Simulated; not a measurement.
Species: Rn. Configuration: [Rn].

Method: scalar-relativistic Kohn-Sham, r2SCAN, spin-polarised, spherical densities, finite nucleus; meta-GGA in the generalised Kohn-Sham scheme; Fermi nuclear charge, rms radius 5.6915 fm; hard spherical wall at 2.5 bohr; computed with a radial shooting solver on a logarithmic mesh with Libxc functionals.

Energy parts (eV):
part                       energy
total                  -640613.46
kinetic                 735308.84
electron-nucleus      -1611316.29
Hartree                 246895.20
exchange-correlation    -11501.21

Orbitals (lengths in bohr, moments of r in powers of bohr):
| orbital | occ. | eigenvalue (eV) | <r> | <r^4> |
|---|---|---|---|---|
| 1s | 2 | -98623.62 | 0.01504 | 2.787e-07 |
| 2s | 2 | -17957.12 | 0.06325 | 0.00003938 |
| 2p | 6 | -15222.21 | 0.05800 | 0.00003381 |
| 3s | 2 | -4385.528 | 0.1630 | 0.001397 |
| 3p | 6 | -3609.126 | 0.1659 | 0.001599 |
| 3d | 10 | -2862.342 | 0.1506 | 0.001232 |
| 4s | 2 | -1022.293 | 0.3567 | 0.02956 |
| 4p | 6 | -767.2235 | 0.3816 | 0.04012 |
| 4d | 10 | -485.1821 | 0.3991 | 0.05261 |
| 4f | 14 | -178.3383 | 0.4088 | 0.07400 |
| 5s | 2 | -167.9776 | 0.7770 | 0.6533 |
| 5p | 6 | -94.7967 | 0.8845 | 1.133 |
| 5d | 10 | -13.7360 | 1.086 | 2.578 |
| 6s | 2 | 14.2985 | 1.508 | 7.465 |
| 6p | 6 | 40.3350 | 1.559 | 8.676 |
| 5f | 0 | 57.2422 | 1.411 | 6.056 |
| 6d | 0 | 81.9994 | 1.536 | 9.320 |
| 7s | 0 | 144.3191 | 1.511 | 9.702 |

The highest occupied level is 6p at 40.335 eV. The electron density at the nucleus is 4.093e+06 e/bohr^3 (large components only). The pressure on the wall is 6270 GPa.

Time and hardware: the run behind this took 0.26 s (wall time) on one thread (processor not recorded).
